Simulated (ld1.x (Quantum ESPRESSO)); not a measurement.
# Building the TM potential for plutonium (Pu) (BP86, scalar-relativistic).

- Element: Pu
- Generator: ld1.x (Quantum ESPRESSO) 7.5
- Type: norm-conserving Troullier–Martins (Kleinman–Bylander form)
- Functional: BP86
- Relativity: scalar-relativistic
- Frozen core: [Rn]
- Valence charge: 8
- Reference configuration: 5f6 6d0 7s2 7p0
- Partial waves: 7s (bound): rc 2.65 bohr; 7p (bound, empty): rc 2.15 bohr; 6d (bound, empty): rc 4.20 bohr; 5f (bound): rc 1.55 bohr
- Local potential: all-electron potential smoothed inside 1.65 bohr (lloc = -1)
- Core correction: Bessel-smoothed model core inside 1.25 bohr

Poles of the logarithmic derivatives, all-electron (AE) and pseudo (PS). Narrow ghost or core levels that the grid stepped over were put in at their known energies. s: poles at 0.2, 3.0 (AE) and -0.5, 0.2, 3.2 (PS) Ry. p: poles at -1.6, 0.9, 4.1 (AE) and 0.7, 1.5 (PS) Ry. d: poles at 0.1, 2.2 (AE) and 0.1, 2.2, 4.7 (PS) Ry. f: poles at -0.1, 1.6, 4.2 (AE) and -0.1, 1.6, 4.3 (PS) Ry. Test radius 4.54 bohr.

* Cutoffs needed: 110 Ry and 140 Ry (the cutoffs (Ry, on a coarse ladder) from which the occupation-weighted sum of valence levels, in a spherical-Bessel basis at the reference potential, stays within 10 and 1 mRy of its value at 400 Ry)
* Ghost test: ghost states, extra bound levels that the all-electron valence spectrum of the same l lacks: s at -125.1 eV, p at -102.3 eV, p at -11.0 eV, s at -7.0 eV; a true bound ghost makes a file unfit for plane-wave use (spherical-Bessel basis up to 400 Ry, 20 bohr box)
* Configuration tests: 1 of 7 tests not solved or not reliable; not counted: 5f6 6d0 7s0 7p1 (solver errors, printed error -1.9 eV)

Cost: the run behind this needed 2.5 s on one thread (processor not recorded).
